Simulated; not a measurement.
Polarisabilities and homonuclear dispersion coefficients (atomic units). Method: scalar-relativistic Kohn-Sham, LDA (Slater exchange, Perdew-Wang correlation), spin-unpolarised, spherical densities, finite nucleus; Fermi nuclear charge, rms radius of each element as measured or else 0.836 A^(1/3) + 0.57 fm; computed with a radial shooting solver on a logarithmic mesh with Libxc functionals. Response by self-consistent Sternheimer equations with the Hartree and adiabatic LDA kernel, the relativistic mass of each level held fixed and spin-orbit coupling left out. For heavy and open-shell atoms this level of theory can miss by tens of per cent. "Uncoupled" leaves out the induced potential. Quadrupole and octupole values are given only where no p, d or f shell is open.

\begin{tabular}{lrrrrrrrr}
species & configuration & alpha1 (bohr^3) & alpha1, uncoupled & alpha2 (bohr^5) & alpha3 (bohr^7) & C6 & C8 & recommended alpha1 \\ \hline
Pd3+ & [Kr] 4d7 & 4.536 & 6.724 & - & - & 20.83 & - & - \\
S+ & [Ne] 3s2 3p3 & 11.38 & 18.19 & - & - & 56.78 & - & - \\
Au+ & [Xe] 4f14 5d10 & 14.24 & 24.77 & 140.5 & 753.6 & 106.7 & 2707 & - \\
Pa2+ & [Rn] 5f2 6d1 & 24.19 & 40.27 & - & - & 175.6 & - & - \\
Co2+ & [Ar] 3d7 & 3.848 & 4.835 & - & - & 11.11 & - & - \\
Hs3+ & [Rn] 5f14 6d4 7s1 & 13.05 & 22.20 & - & - & 100.3 & - & - \\
Mn & [Ar] 3d5 4s2 & 60.48 & 113.4 & - & - & 556.6 & - & 68 +/- 9 \\
Ac & [Rn] 6d1 7s2 & 185.6 & 381.5 & - & - & 3388 & - & 203 +/- 12 \\
Tc & [Kr] 4d5 5s2 & 69.79 & 141.4 & - & - & 791.3 & - & 79 +/- 10 \\
\end{tabular}

Recommended values: Schwerdtfeger and Nagle, table of static dipole polarisabilities (2023 update), measured or computed.

Beside tabulated values, note that spin-unpolarised runs miss the spin-polarisation part of the exchange energy of open shells.

Cost: 9 timed runs behind this needed 0.23 to 3.2 s of wall time each (median 0.77 s), on one thread (processor not recorded).
